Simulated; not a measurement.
Reactions of C2H5GeN, SMILES `[CH3][GeH2][C]#N`.

Computed with an electronic-structure code on PBE0-D4/def2-TZVP structures; ΔE is electronic, products minus reactants. CCSD(T)/CBS adds triple-zeta CCSD(T) − MP2 to the extrapolated MP2 energy (def2 sets, frozen cores). This one scheme is used for every species. No spin–orbit coupling; open shells (•) take unrestricted orbitals. def2 core potentials past Kr. For Ga, Ge, Hf, Te outer-core shells are correlated without core-valence functions, which leaves a few kJ/mol of doubt a bond. Scalar relativity is left out up to krypton. Each species was taken in one conformer, which may not be the lowest.

(1) Order these by ΔE at CCSD(T)/CBS, lowest first. (Estimate.)
A. `[CH3][GeH2][C]#N` → `[GeH3][CH]1C=N1`
B. `[CH3][GeH2][C]#N` + H₂Te → `[CH3][GeH2][TeH]` + `C#N`
C. `[CH3][GeH2][C]#N` + `[OH]`• → `[CH3][GeH][C]#N`• + H₂O
D. `[CH3][GeH2][C]#N` + `[CH3][GaH2]` → `[CH3][GaH][GeH2][C]#N` + CH₄
E. `[CH3][GeH2][C]#N` + CH₃OH → `C[O][GeH2][C]#N` + CH₄
F. `[CH3][GeH2][C]#N` + `[OH][Hf]([OH])([OH])[SH]` → `N#[C][GeH2][SH]` + `[CH3][Hf]([OH])([OH])[OH]`
G. `[CH3][GeH2][C]#N` + `OC(O)O` → `N#COC(O)O` + `[CH3][GeH3]`
H. `[CH3][GeH2][C]#N` → `[CH]1=N[CH2][GeH2]1`

Largest T1 diagnostic: 0.017, for `[CH3][GeH][C]#N`•.

Answers

(1) C (-35.0 kcal/mol), D (-14.9 kcal/mol), B (-9.6 kcal/mol), E (-6.9 kcal/mol), F (+21.4 kcal/mol), G (+29.5 kcal/mol), H (+38.9 kcal/mol), A (+59.0 kcal/mol).

Wall-clock times of runs on species here (2 to 11 atoms): PBE0-D4/def2-TZVP relaxation (20 runs), 0.8 to 96 s each on 2 to 4 threads, plus one NVIDIA H100 GPU for one of the runs; PBE0-D4/def2-TZVP vibrational analysis (19 runs), 0.8 s to 4.5 min each on 2 to 4 threads. They ran on various AMD EPYC, Arm Neoverse and Intel Xeon processors (where recorded). Some hosts and some GPUs were shared, and the program was a development build.
